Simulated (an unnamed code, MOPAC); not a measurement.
System: disulfane, H₂S₂, charge 0, multiplicity 1. SMILES: SS
Geometry: optimised at B3LYP-D3(BJ)/def2-TZVP (unnamed code).

Wanted: vertical ionisation energy to the doublet, in eV. Conventions: no dispersion term unless named; non-relativistic; six Cartesian d functions in 6-31G* and its kin unless marked 5d; frozen cores in correlated levels; each state is the SCF solution reached for its charge and spin; open shells spin-unrestricted; PM7 with its own dispersion and hydrogen-bond terms; spin-orbit terms left out. CBS(X,Y): correlation extrapolated as X^-3; Hartree-Fock from the larger set. [CCSD(T)-MP2]/basis is that difference in the basis named. Ab initio and DFT rows: single points at B3LYP-D3(BJ) geometries (unnamed code). Semi-empirical rows: differences of heats of formation at the shared geometry for vertical values.

```tsv
species	coefficient	E at PBE/6-31G* (unnamed code), Eh	E at wB97M-V/def2-TZVPD (unnamed code), Eh	heat of formation at PM7 (MOPAC), kcal/mol
charge 1, doublet	+1	-796.82990	-797.19272	218.13
charge 0, singlet	-1	-797.18978	-797.56225	3.38
```

Coupled cluster (unnamed code) is a level with limits of its own, used here on species with T1 under 0.025 (0.045 for open shells) and stable references: RI-MP2/CBS(aug-cc-pV(T+d)Z,aug-cc-pV(Q+d)Z)+[CCSD(T)-MP2]/aug-cc-pV(T+d)Z. Value to compare with, RI-MP2/CBS(aug-cc-pV(T+d)Z,aug-cc-pV(Q+d)Z)+[CCSD(T)-MP2]/aug-cc-pV(T+d)Z (unnamed code): 10.18 eV. 1 Eh = 27.2114 eV and 1 eV = 23.0605 kcal/mol.

### Question
Compute it at each level from the table, and compare with RI-MP2/CBS(aug-cc-pV(T+d)Z,aug-cc-pV(Q+d)Z)+[CCSD(T)-MP2]/aug-cc-pV(T+d)Z (unnamed code).

### Answer

- PBE/6-31G*: the sum of coefficient times E is 0.35988 Eh, or 9.793 eV. Result: 9.79 eV. Its difference against RI-MP2/CBS(aug-cc-pV(T+d)Z,aug-cc-pV(Q+d)Z)+[CCSD(T)-MP2]/aug-cc-pV(T+d)Z (unnamed code) is -0.39 eV.
- wB97M-V/def2-TZVPD: the sum of coefficient times E is 0.36953 Eh, or 10.055 eV. Result: 10.06 eV. Its difference against RI-MP2/CBS(aug-cc-pV(T+d)Z,aug-cc-pV(Q+d)Z)+[CCSD(T)-MP2]/aug-cc-pV(T+d)Z (unnamed code) is -0.12 eV.
- PM7: the sum of coefficient times heat of formation is 214.75 kcal/mol, or 9.31 eV. Its difference against RI-MP2/CBS(aug-cc-pV(T+d)Z,aug-cc-pV(Q+d)Z)+[CCSD(T)-MP2]/aug-cc-pV(T+d)Z (unnamed code) is -0.87 eV.
